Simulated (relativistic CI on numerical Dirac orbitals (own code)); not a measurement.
## Radial parameters of Db96+

Computed by Dirac-Coulomb-Breit CI, separate exchange-only KLI orbitals for each configuration, a model potential for QED, unscaled Slater integrals (own radial code, finite nucleus).

Slater integrals F^k, G^k are unscaled and averaged over j, outside the closed core 1s2; ζ comes from projecting the Hamiltonian with its Breit term on Σ l·s of the shell.

- 2s²2p⁵: ζ(2p) = 4.1533e+07 cm⁻¹; <r>(2p) = 0.04303, <r^2>(2p) = 0.00232 (bohr units).
- 2s²2p⁴3s: F^2(2p,2p) = 2.0937e+06, ζ(2p) = 4.1865e+07, G^1(2p,3s) = 251790 cm⁻¹; <r>(2p) = 0.04287, <r^2>(2p) = 0.002302, <r>(3s) = 0.1101, <r^2>(3s) = 0.01401 (bohr units).
- 2s²2p⁴3p: F^2(2p,2p) = 2.093e+06, ζ(2p) = 4.1872e+07, F^2(2p,3p) = 624350, G^0(2p,3p) = 278850, G^2(2p,3p) = 281060, ζ(3p) = 1.1942e+07 cm⁻¹; <r>(2p) = 0.04288, <r^2>(2p) = 0.002304, <r>(3p) = 0.1128, <r^2>(3p) = 0.01493 (bohr units).

Averages of the first 10 configurations, taken without configuration mixing, which lowers the lowest level and can move excited configurations by several eV; other configurations of the list can lie among them:

| Configuration | Parity | States | Average energy above the lowest level (eV) |
| --- | --- | --- | --- |
| 2s²2p⁵ | odd | 6 | 2575.9 |
| 2s2p⁶ | even | 2 | 8573.1 |
| 2s²2p⁴3s | even | 30 | 21804.6 |
| 2s²2p⁴3p | odd | 90 | 23529.1 |
| 2s²2p⁴3d | even | 150 | 24762.2 |
| 2p⁶3s | even | 2 | 33827.2 |
| 2p⁶3p | odd | 6 | 35526.9 |
| 2s2p⁵3s | odd | 24 | 27764.6 |
| 2p⁶3d | even | 10 | 36762.7 |
| 2s2p⁵3p | even | 72 | 29476.7 |

Time and hardware: the run behind this took 0.71 s of wall time on one thread (processor not recorded).
